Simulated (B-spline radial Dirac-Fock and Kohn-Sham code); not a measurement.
Level of theory: ΔSCF Dirac-Fock with Breit, self-energy and vacuum polarisation, finite nucleus, configuration average; an atomic code on a B-spline grid. Free atoms and ions in their tabulated ground configurations, energies from the vacuum level.

**Question.** Order these levels by binding energy, lowest first.
A. Nb⁶⁺ 4p
B. Cf⁴⁺ 6p1/2
C. Ne⁵⁺ 2s
D. Cf 5d3/2
E. K⁷⁺ 3s
F. Db⁴⁺ 6s

**Answer.** B (82.91 eV), A (119.6 eV), F (135.0 eV), D (145.5 eV), E (152.7 eV), C (172.2 eV).

**Question.** Order these levels by binding energy, lowest first.
A. Te⁵⁺ 4d5/2
B. Cf⁷⁺ 5d5/2
C. Ga²⁺ 3p1/2
D. As⁵⁺ 3p3/2
E. Cm³⁺ 5d3/2
F. Eu⁶⁺ 5s

**Answer.** A (107.6 eV), F (127.9 eV), C (140.0 eV), E (163.6 eV), D (222.5 eV), B (242.4 eV).

**Question.** Order these levels by binding energy, lowest first.
A. Ho⁶⁺ 2p3/2
B. Pb²⁺ 2p3/2
C. Yb⁺ 2p1/2
D. Ta⁺ 2p1/2
E. Dy³⁺ 2p3/2
F. Lu⁵⁺ 2s

**Answer.** E (7828.4 eV), A (8170.9 eV), C (9985.5 eV), F (10965.6 eV), D (11151.1 eV), B (13060.2 eV).

Values without a named source are computed, but for edge energies of neutral atoms, which are taken from tables.
